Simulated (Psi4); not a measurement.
C$_{2}$H$_{8}$Si, charge -1, doublet, at a GFN2-xTB geometry (a state made from the parent by changing its charge; the spin is typed, not shown lowest) (a gas-phase anion, which may not be bound at this level).

Input for Psi4:
```
memory 2 GB

molecule mol {
-1 2
  Si    0.036508   -0.433585   -0.365070
  C     1.531917    0.704415    0.028612
  C    -1.590659   -0.005895    0.559960
  H     0.467240   -1.527360    0.704045
  H    -0.371868    0.395336   -1.656872
  H     1.346215    1.751741   -0.212712
  H     2.390664    0.390364   -0.565812
  H     1.838058    0.660496    1.074448
  H    -2.376137   -0.693967    0.245323
  H    -1.949589    1.002026    0.348114
  H    -1.503243   -0.099568    1.643016
}

set basis 6-31g*
set reference uhf
set scf_type pk
set puream true
set d_convergence 1e-8

energy('scf')
print_variables()
```

**Question.** What does this run give for the number of basis functions, nuclear repulsion energy, <S^2>?

**Answer.** 
```yaml
number_of_basis_functions: 62
nuclear_repulsion_energy: 111.8474 Eh
"<S^2>": 0.757
```

A gas-phase anion may not be bound at this level; its <S^2> then depends on the basis. The nuclear repulsion energy depends only on the geometry.

The <S^2> belongs to the state on which the SCF converged, which isn't shown to be the lowest.
